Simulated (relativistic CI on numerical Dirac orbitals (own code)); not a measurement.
**Bk⁹⁴⁺: computed level list**

Computed by Dirac-Coulomb-Breit CI, orbitals from a KLI potential per configuration, model QED (radiative potential, 1s self-energy scaled to tabulated hydrogen-like ionisation energies), unscaled Slater integrals (own radial code, finite nucleus).

Configuration list (outside the closed core 1s2): 2s, 2p, 3s, 3p, 3d, 4s, 4p, 4d, 4f, 5s, 5p, 5d, 5f, 5g. Levels of other configurations are missing.

The lowest level is 2s 2S_1/2, with 100 % of that term; Hund's rules for 2s give 2S with J = 1/2, in agreement.

```tsv
No.	Configuration	Term	J	E (eV)	%	Next component (%)	Landé g
1	2s	2S	1/2	0.0	100		1.905
2	2p	2P°	1/2	310.5	100		0.568
3	2p	2P°	3/2	5750.0	100		1.268
4	3s	2S	1/2	21511.6	100		1.960
5	3p	2P°	1/2	21590.3	100		0.624
6	3p	2P°	3/2	23217.6	100		1.304
7	3d	2D	3/2	23227.3	100		0.770
8	3d	2D	5/2	23625.5	100		1.173
9	4s	2S	1/2	28760.9	100		1.979
10	4p	2P°	1/2	28791.7	100		0.643
11	4p	2P°	3/2	29468.9	100		1.317
12	4d	2D	3/2	29473.3	100		0.783
13	4f	2F°	5/2	29642.8	100		0.841
14	4d	2D	5/2	29643.0	100		1.185
15	4f	2F°	7/2	29722.9	100		1.128
16	5s	2S	1/2	32008.7	100		1.988
17	5p	2P°	1/2	32023.8	100		0.652
18	5p	2P°	3/2	32365.7	100		1.323
19	5d	2D	3/2	32368.0	100		0.789
20	5f	2F°	5/2	32454.9	100		0.847
21	5d	2D	5/2	32455.0	100		1.190
22	5g	2G	7/2	32496.1	100		0.879
23	5f	2F°	7/2	32496.2	100		1.133
24	5g	2G	9/2	32520.3	100		1.102
```

Energies count from the lowest computed level; ° marks odd parity.

The mean weight of the leading LS term, summed over parents, in these 24 levels is 100 %, and that of the leading jj configuration (from the same eigenvectors) 100 %.

At this charge energies of transitions that change n are usually good to better than 1 %, and those within a shell (Δn = 0) to a few per cent.

The calculation behind this took 0.6 s (wall time) on one thread (processor not recorded).
